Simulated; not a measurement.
Results of a calculation; reference values are marked as such.
The palladium ion Pd+, configuration [Kr] 4d8.75 5p0.25 (fractional occupations, a model configuration).

Code: a radial shooting solver on a logarithmic mesh with Libxc functionals. Model: Dirac Kohn-Sham, PBE, spin-unpolarised, spherical densities, finite nucleus; open shells fill j = l - 1/2 first; Fermi nuclear charge, rms radius 4.5318 fm.

Energy parts (eV):
total: -137320.606
kinetic: 143427.469
electron-nucleus: -332312.105
Hartree: 55477.775
exchange-correlation: -3913.745

Orbitals (lengths in bohr, moments of r in powers of bohr; r(max) is where P^2 peaks):
[
 {"orbital": "1s1/2", "occ.": "2", "eigenvalue (eV)": "-24164.29", "r(max)": "0.02065", "small-component weight": "2.83e-02"},
 {"orbital": "2s1/2", "occ.": "2", "eigenvalue (eV)": "-3538.064", "r(max)": "0.1169", "small-component weight": "5.91e-03"},
 {"orbital": "2p1/2", "occ.": "2", "eigenvalue (eV)": "-3282.704", "r(max)": "0.09051", "small-component weight": "5.92e-03"},
 {"orbital": "2p3/2", "occ.": "4", "eigenvalue (eV)": "-3123.305", "r(max)": "0.09468", "small-component weight": "5.69e-03"},
 {"orbital": "3s1/2", "occ.": "2", "eigenvalue (eV)": "-648.3612", "r(max)": "0.3420", "small-component weight": "1.65e-03"},
 {"orbital": "3p1/2", "occ.": "2", "eigenvalue (eV)": "-547.5694", "r(max)": "0.3285", "small-component weight": "1.59e-03"},
 {"orbital": "3p3/2", "occ.": "4", "eigenvalue (eV)": "-519.7869", "r(max)": "0.3383", "small-component weight": "1.53e-03"},
 {"orbital": "3d3/2", "occ.": "4", "eigenvalue (eV)": "-341.3426", "r(max)": "0.2807", "small-component weight": "1.42e-03"},
 {"orbital": "3d5/2", "occ.": "6", "eigenvalue (eV)": "-335.8034", "r(max)": "0.2836", "small-component weight": "1.40e-03"},
 {"orbital": "4s1/2", "occ.": "2", "eigenvalue (eV)": "-97.9796", "r(max)": "0.8514", "small-component weight": "4.08e-04"},
 {"orbital": "4p1/2", "occ.": "2", "eigenvalue (eV)": "-66.8303", "r(max)": "0.8929", "small-component weight": "3.53e-04"},
 {"orbital": "4p3/2", "occ.": "4", "eigenvalue (eV)": "-62.3659", "r(max)": "0.9177", "small-component weight": "3.35e-04"},
 {"orbital": "4d3/2", "occ.": "4", "eigenvalue (eV)": "-16.0401", "r(max)": "1.079", "small-component weight": "1.93e-04"},
 {"orbital": "4d5/2", "occ.": "4.75", "eigenvalue (eV)": "-15.5511", "r(max)": "1.091", "small-component weight": "1.88e-04"},
 {"orbital": "5p1/2", "occ.": "0.25", "eigenvalue (eV)": "-6.8982", "r(max)": "3.036", "small-component weight": "2.73e-05"},
 {"orbital": "5p3/2", "occ.": "0", "eigenvalue (eV)": "-6.6457", "r(max)": "3.141", "small-component weight": "2.57e-05"}
]

The highest occupied level is 5p1/2 at -6.898 eV. Summed over all electrons, <r^2> = 38.56 bohr^2, which gives a Langevin (diamagnetic) susceptibility term of -30.5 x 10^-6 cm^3/mol.

Time and hardware: the calculation behind this needed 0.13 s of wall time on one thread (processor not recorded).
